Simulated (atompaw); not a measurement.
Pseudopotential generation for Zn: PAW (atompaw), PBE, scalar-relativistic.

Zn (Z = 30), PAW, made with atompaw 4.2.0.5 (PBE, scalar-relativistic). Core [Ne] 3s2, reference 3p6 3d10 4s1.75 4p0 (charge +0.25). Waves: 4s (bound): rc 2.05 bohr; 4s channel at 1.7 Ry: rc 2.05 bohr; 3p (bound): rc 1.15 bohr; 4p (bound, empty): rc 2.05 bohr; 3d (bound): rc 1.40 bohr; 3d channel at -0.15 Ry: rc 1.40 bohr. Local part: bessel scheme, radius 1.45 bohr. Core correction: smooth core density matched at 1.05 bohr. Augmentation charge: sinc compensation charge, radius 1.65 bohr; PAW radius 2.05 bohr; waves and projectors: custom polynom vanderbiltortho.

All-electron outer shells of the reference configuration (PBE, scalar-relativistic, ld1.x):

| shell | level (eV) | outermost node (bohr) | outermost maximum (bohr) |
| --- | --- | --- | --- |
| 2p | -1006.25 | – | 0.15 |
| 3s | -131.48 | 0.28 | 0.59 |
| 3p | -85.65 | 0.25 | 0.59 |
| 3d | -12.38 | – | 0.57 |
| 4s | -7.87 | 0.85 | 2.06 |
| 4p | -2.62 | 0.92 | 2.89 |

Calculated quality:

| Item | Value |
| --- | --- |
| Cutoffs needed | 100 Ry and 160 Ry (the cutoffs (Ry, on a coarse ladder) from which the occupation-weighted sum of valence levels, in a spherical-Bessel basis at the reference potential, stays within 10 and 1 mRy of its value at 400 Ry) |
| Ghost test | no extra level below or beside the all-electron valence levels (s, p, d, f tested) (spherical-Bessel basis up to 400 Ry, 20 bohr box) |
| Lowest eigenvalue of the overlap operator | 0.11 (s channel) |
| Overlap eigenvalues printed by atompaw (projector basis) | 0.0356, 0.941, 1.85, 101, 180, 756 |
| Share of each valence orbital outside the PAW sphere | 4s 66 %, 3p 0 %, 4p 88 %, 3d 4 % |

Generation and tests took about 4.8 s on one core of a shared server CPU.
